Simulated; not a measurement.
Values are calculated unless marked as measured or tabulated.
The francium ion Fr+, 86 electrons, occupied as [Rn].

Code: a radial shooting solver on a logarithmic mesh with Libxc functionals. Model: Dirac Kohn-Sham, LDA (Slater exchange, Perdew-Wang correlation), spin-unpolarised, spherical densities, finite nucleus; Fermi nuclear charge, rms radius 5.6951 fm.

Energy parts (Ry):
| part | energy |
|---|---|
| total | -48611.3490 |
| kinetic | 57852.0047 |
| electron-nucleus | -124029.5997 |
| Hartree | 18406.3763 |
| exchange-correlation | -840.1303 |

Orbitals (lengths in bohr, moments of r in powers of bohr; r(max) is where P^2 peaks):
| orbital | occ. | eigenvalue (Ry) | r(max) | small-component weight |
|---|---|---|---|---|
| 1s1/2 | 2 | -7425.545 | 0.008962 | 1.12e-01 |
| 2s1/2 | 2 | -1357.621 | 0.05281 | 2.61e-02 |
| 2p1/2 | 2 | -1307.989 | 0.03816 | 2.62e-02 |
| 2p3/2 | 4 | -1094.422 | 0.04647 | 2.26e-02 |
| 3s1/2 | 2 | -335.0940 | 0.1487 | 8.86e-03 |
| 3p1/2 | 2 | -312.3063 | 0.1380 | 8.82e-03 |
| 3p3/2 | 4 | -263.8575 | 0.1547 | 7.77e-03 |
| 3d3/2 | 4 | -226.5376 | 0.1194 | 7.67e-03 |
| 3d5/2 | 6 | -216.4315 | 0.1239 | 7.40e-03 |
| 4s1/2 | 2 | -81.27695 | 0.3324 | 3.14e-03 |
| 4p1/2 | 2 | -71.15759 | 0.3288 | 3.04e-03 |
| 4p3/2 | 4 | -58.88208 | 0.3619 | 2.63e-03 |
| 4d3/2 | 4 | -42.42103 | 0.3509 | 2.43e-03 |
| 4d5/2 | 6 | -40.13614 | 0.3608 | 2.33e-03 |
| 4f5/2 | 6 | -18.59210 | 0.3117 | 1.98e-03 |
| 4f7/2 | 8 | -18.03171 | 0.3161 | 1.94e-03 |
| 5s1/2 | 2 | -16.61089 | 0.7047 | 9.37e-04 |
| 5p1/2 | 2 | -12.87733 | 0.7304 | 8.48e-04 |
| 5p3/2 | 4 | -10.22739 | 0.8042 | 7.13e-04 |
| 5d3/2 | 4 | -4.82707 | 0.8936 | 5.25e-04 |
| 5d5/2 | 6 | -4.46007 | 0.9201 | 4.96e-04 |
| 6s1/2 | 2 | -2.48321 | 1.579 | 1.94e-04 |
| 6p1/2 | 2 | -1.54675 | 1.771 | 1.43e-04 |
| 6p3/2 | 4 | -1.20219 | 2.002 | 1.09e-04 |

The highest occupied level is 6p3/2 at -16.357 eV. The density falls to 0.001 e/bohr^3 at r = 4.21 bohr. The electron density at the nucleus is 4.069e+06 e/bohr^3. For comparison, the ionisation energy in NIST's Atomic Spectra Database is 22 eV (semi-empirical). In exact Kohn-Sham theory the highest level is minus the ionisation energy, but local and semilocal functionals leave it too shallow, through self-interaction and a potential that decays too fast; potentials with the right tail come closer.

Run time: the calculation behind this took 0.22 s on one thread of Arm Neoverse N1. The host was shared with other jobs.
